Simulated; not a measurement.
Values are calculated unless marked as measured or tabulated.
Question: The mean radii <r> (bohr) of the occupied orbitals of an atom or ion are listed with their occupations. Level of theory: scalar-relativistic Kohn-Sham, PBEsol, spin-polarised, spherical densities, finite nucleus; Fermi nuclear charge, rms radius of each element as measured or else 0.836 A^(1/3) + 0.57 fm (a radial shooting solver on a logarithmic mesh with Libxc functionals).

orbital  occ.      <r>
1s down     1  0.01388
1s up       1  0.01388
2s up       1  0.05829
2s down     1  0.05829
2p up       3  0.05413
2p down     3  0.05413
3s up       1   0.1503
3s down     1   0.1503
3p up       3   0.1543
3p down     3   0.1543
3d up       5   0.1403
3d down     5   0.1403
4s up       1   0.3261
4s down     1   0.3261
4p up       3   0.3507
4p down     3   0.3507
4d up       5   0.3643
4d down     5   0.3643
4f up       7   0.3623
4f down     7   0.3622
5s up       1   0.6825
5s down     1   0.6819
5p up       3   0.7685
5p down     3   0.7676
5d up       5   0.9077
5d down     5   0.9062
6s up       1    1.505
6s down     1    1.509
6p up       3    1.844
6p down     3    1.856
5f up       2    1.539
7s up       1    3.724
7s down     1    3.771

Name the element and its charge. Open shells, if any, are filled with parallel spins first.

Answer: Z = 91, protactinium, charge +1: Pa+ in [Rn] 5f2 7s2. The 1s radius gives Z: for a bare nucleus <r> = (2 gamma + 1)/(2Z) with gamma = sqrt(1 - (Z/c)^2), 0.01371 bohr for Z = 91, and screening makes it slightly larger (0.01388 here). The occupations add up to 90, and the charge is Z minus that.

Time and hardware: the run behind this needed 0.61 s of wall time on one thread (processor not recorded).
